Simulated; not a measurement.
`F[C]1([InH2])C=N1` + silanol → `[SiH3][O][InH2]` + `FC1C=N1` at 500 K and 1 bar (ligand exchange at the In–C bond).

Calculated with an electronic-structure code (gas phase, PBE0-D4/def2-TZVP geometries, no zero-point term in ΔE). CCSD(T)/CBS adds triple-zeta CCSD(T) − MP2 to the extrapolated MP2 energy (def2 sets, frozen cores). def2 core potentials past Kr. For In outer-core shells are correlated without core-valence functions, which leaves a few kJ/mol of doubt a bond.

| species | CCSD(T)/CBS energy (Eh) | H − E (kJ/mol) | S (J/(mol·K)) |
| --- | --- | --- | --- |
| `F[C]1([InH2])C=N1` | -422.08728 | 143.5 | 406.2 |
| `O[SiH3]` | -366.69042 | 127.5 | 292.9 |
| `[SiH3][O][InH2]` | -557.10255 | 148.2 | 400.0 |
| `FC1C=N1` | -231.70883 | 125.1 | 297.9 |

H − E and S are ideal-gas, rigid-rotor, harmonic terms from PBE0-D4/def2-TZVP, for one conformer and one mirror image of each species. 1 Eh = 2625.50 kJ/mol, R = 8.31446 J/(mol·K).

Task: By hand: ΔE, ΔH, ΔS and ΔG.

Result: ΔE = (-557.10255) + (-231.70883) − (-422.08728) − (-366.69042) = -0.03368 Eh = -88.4 kJ/mol. Δ(H − E) = 148.2 + 125.1 − 143.5 − 127.5 = 2.3, so ΔH = -86.1 kJ/mol. ΔS = 400.0 + 297.9 − 406.2 − 292.9 = -1.2 J/(mol·K). ΔG = -86.1 − 500 × (-1.2)/1000 = -85.5 kJ/mol.

Task: By hand: the equilibrium constant, and the temperature at which ΔG would vanish if ΔH and ΔS stayed fixed.

Result: log₁₀ K = −ΔG/(RT ln 10) = 8.9. ΔG = 0 at ΔH/ΔS = 71750 K, far beyond where these terms or the molecules hold.

The number of gas molecules stays the same, so ΔS is small and ΔH decides. A doubt of 5 kJ/mol in ΔE shifts log₁₀ K by 0.5 here. Other conformers and mirror images would add mixing entropy, several J/(mol·K) or more a flexible species. Modes under 60 cm⁻¹, often nearly free rotors, make the harmonic entropy too high. These are equilibria of isolated gas molecules and say nothing of rates. Largest T1 diagnostic: 0.015 (customary marks: 0.02 for closed shells, 0.045 for open ones).

Wall-clock times of runs on species here (6 to 8 atoms): PBE0-D4/def2-TZVP relaxation (4 runs), 6 to 81 s each; PBE0-D4/def2-TZVP vibrational analysis (4 runs), 22 s to 1.8 min each. They ran on 2 to 4 threads of Arm Neoverse V1 or Arm Neoverse V2 (where recorded). Some hosts were shared, and the program was a development build.
